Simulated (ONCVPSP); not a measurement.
polonium: variants of one ONCV potential

Base potential:

- Element: Po (Z = 84)
- Generator: ONCVPSP 4.0.1
- Type: optimised norm-conserving Vanderbilt (ONCV)
- Functional: PBEsol
- Relativity: scalar-relativistic
- Frozen core: [Xe] 4f14
- Valence charge: 16
- Reference configuration: 5d10 6s1 6p5
- Partial waves: 6s: rc 1.75 bohr, ncon 4, nbas 8, qcut 2.9 1/bohr, 3 projectors, debl 3 Ha; 6p: rc 2.25 bohr, ncon 5, nbas 9, qcut 4 1/bohr, 2 projectors, debl 2.5 Ha; 5d: rc 1.45 bohr, ncon 4, nbas 9, qcut 13.2 1/bohr, 2 projectors, debl 0.4 Ha
- Local potential: polynomial inside 1.30 bohr (lpopt 5, dvloc0 6 Ha)
- Core correction: Teter function, fcfact 2.5, rcfact 1

In the d channel the program set the typed energies aside and used -1.278, 0.250 Ha.

Cutoffs, loose and tight: the cutoffs (Ha) at which the residual kinetic energy of the hardest occupied pseudo-wave falls to 1 and 0.1 mHa per electron. They do not see the model core or the augmentation charge, which bear on the density cutoff. Test errors are all-electron minus pseudo excitation energies from the reference, over the configurations 5d10 6s2 6p4; 5d10 6s2 6p3; 5d10 6s2 6p2; 5d10 6s2 6p1. A dash means not determined; rows that change the core or the reference have their own tests.

A true bound ghost makes a file unfit for plane-wave use even where its test errors are small: the radial tests pick states by their node count and pass the ghost by.

```tsv
change	outcome	cutoff, loose	cutoff, tight	bound ghosts	GHOST(+) flags above zero	largest test error (meV)
base	generated, projector energies reset by the program	41 Ha	54 Ha	s	s, p	-50
p: nbas 10	generated, projector energies reset by the program	41 Ha	54 Ha	s	s, p	-50
core correction Teter function, fcfact 4.3, rcfact 1	generated, projector energies reset by the program	41 Ha	54 Ha	s	s, p	-50
non-relativistic	generated, projector energies reset by the program	28 Ha	56 Ha	s	s, p	-8.7
local potential polynomial inside 1.30 bohr (lpopt 5, dvloc0 9 Ha)	generated, projector energies reset by the program	41 Ha	54 Ha	s	s, p	-51
core correction Teter function, fcfact 2.5, rcfact 1.2	generated, projector energies reset by the program	41 Ha	54 Ha	s	s, p	-51
all radii but the core radius scaled by about 1.24 (s 2.18, p 2.80, d 1.80 bohr); local potential polynomial inside 1.62 bohr (lpopt 5, dvloc0 6 Ha)	failed: ERROR pspot: first pseudo wave function has node, program will stop	–	–	–	–	–
p: qcut 2.9	generated, projector energies reset by the program	41 Ha	54 Ha	s	s, p	-43
```

Cost: 8 timed runs behind this (1 unconverged or failed) lasted 1.2 to 4.8 s of wall time each (median 4.6 s), on one thread (processor not recorded).
